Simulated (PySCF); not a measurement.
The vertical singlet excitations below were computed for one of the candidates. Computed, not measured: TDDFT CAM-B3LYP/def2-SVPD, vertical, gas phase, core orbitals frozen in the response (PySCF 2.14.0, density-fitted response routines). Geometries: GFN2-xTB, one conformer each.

```tsv
state	E (eV)	f
S1	5.40	0.318
S2	6.14	0.0008
S3	6.40	0.054
S4	6.79	0.013
S5	6.96	0.0066
S6	6.99	0.183
S7	7.29	0.0004
S8	7.48	0.012
```

Orbital energies (eV): HOMO-3 -10.60, HOMO-2 -9.97, HOMO-1 -9.41, HOMO -8.03, LUMO 0.13, LUMO+1 1.48, LUMO+2 1.55.

Problem. Which structure fits? All have the formula C5H7N3.
A. `C=Cc1n[nH]nc1C`
B. `C=CN1C=C(C)N=N1`
C. `n1(nc(N=C)cc1)C`
D. `CCc1cnnnc1`
E. `C=CCn1nccn1`

Solution. A. Its S1 lies at 5.40 eV; the nearest of the others has S1 at 5.13 eV. S1 is HOMO→LUMO (97%). Löwdin shares by element: HOMO carbon 54% or more, nitrogen 15% or more (atoms not listed hold the other 31%); LUMO carbon 52% or more, nitrogen 18% or more (atoms not listed hold the other 30%). At the same level the other candidates give, for their lowest levels:
- `CCc1cnnnc1`: 3.72 eV (f 0.006); 3.91 eV (f 0.000); 4.42 eV (f 0.000); 4.51 eV (f 0.005); 5.98 eV (f 0.010); T1 2.74 eV; HOMO -8.40, LUMO -0.56 eV
- `C=Cn1cc(C)nn1`: 5.13 eV (f 0.005); 5.41 eV (f 0.200); 6.29 eV (f 0.268); 6.79 eV (f 0.025); 7.04 eV (f 0.000); T1 3.67 eV; HOMO -8.32, LUMO -0.03 eV
- `C=Nc1ccn(C)n1`: 4.48 eV (f 0.043); 5.57 eV (f 0.260); 5.84 eV (f 0.029); 6.30 eV (f 0.010); 6.56 eV (f 0.012); T1 3.47 eV; HOMO -7.87, LUMO 0.20 eV
- `C=CCn1nccn1`: 6.48 eV (f 0.003); 6.57 eV (f 0.271); 7.34 eV (f 0.002); 7.42 eV (f 0.050); 7.47 eV (f 0.024); T1 4.52 eV; HOMO -8.96, LUMO 0.78 eV

The values belong to the conformer `[CH2:1]=[CH:2][c:3]1[n:4][nH:5][n:6][c:7]1[CH3:8]`: C1–C2–C3–N4 0°.
Triplets come from the Tamm–Dancoff approximation.

Cost: 5 timed runs behind this (TDDFT CAM-B3LYP/def2-SVPD; inputs of 15 atoms) took 36 to 78 s of wall time each (median 46 s), on one thread of Arm Neoverse V1 or Arm Neoverse V2 (where recorded). Some hosts were shared with other jobs.
